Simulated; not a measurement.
Reactions of C2H10GeOSi (`C[SiH2][O][GeH2][CH3]`).

Program: an electronic-structure code. Geometries: PBE0-D4/def2-TZVP. ΔE: electronic, gas phase. CCSD(T)/CBS is the MP2 limit (def2-TZVPP, def2-QZVPP) plus CCSD(T) − MP2 in def2-TZVPP, frozen cores. This one scheme is used for every species. Functionals use def2-TZVPP. B3LYP here is the variant with VWN-RPA as its local correlation; programs differ in this. No spin–orbit coupling; open shells (•) take unrestricted orbitals. def2 core potentials past Kr. For Ge, I outer-core shells are correlated without core-valence functions, which leaves a few kJ/mol of doubt a bond. Scalar relativity is left out up to krypton. One conformer a species, not always the lowest.

```tsv
reaction	B3LYP-D4 (kJ/mol)	B2PLYP (kJ/mol)	HF/CBS(def2) (kJ/mol)	CCSD(T)/CBS(def2) (kJ/mol)
`C[SiH2][O][GeH2][CH3]` → `[CH3][GeH2][O]`• + `C[SiH2]`•	528	538	419	563
`C[SiH2][O][GeH2][CH3]` → `C[O][GeH2][CH3]` + `[SiH2]`	431	433	427	441
`C[SiH2][O][GeH2][CH3]` + H–F → `[CH3][GeH2][F]` + `C[SiH2]O`	-21	-26	-31	-13
`C[SiH2][O][GeH2][CH3]` + `[OH][GeH3]` → `C[O][GeH3]` + `C[SiH2][O][GeH3]`	85	88	76	95
`C[SiH2][O][GeH2][CH3]` → `C[O][GeH]([CH3])[SiH3]`	183	191	209	192
`C[SiH2][O][GeH2][CH3]` + HI → `[CH3][GeH2][I]` + `C[SiH2]O`	-43	-45	-42	-47
```

Largest T1 diagnostic: 0.014, for `[CH3][GeH2][O]`•.

Wall-clock times of runs on species here: PBE0-D4/def2-TZVP vibrational analysis (13 runs), 0.9 s to 4.6 min each. They ran on 2 to 4 threads of various AMD EPYC, Arm Neoverse and Intel Xeon processors (where recorded), plus one NVIDIA H100 GPU for one of the runs. Some shared hosts and GPUs; development build.
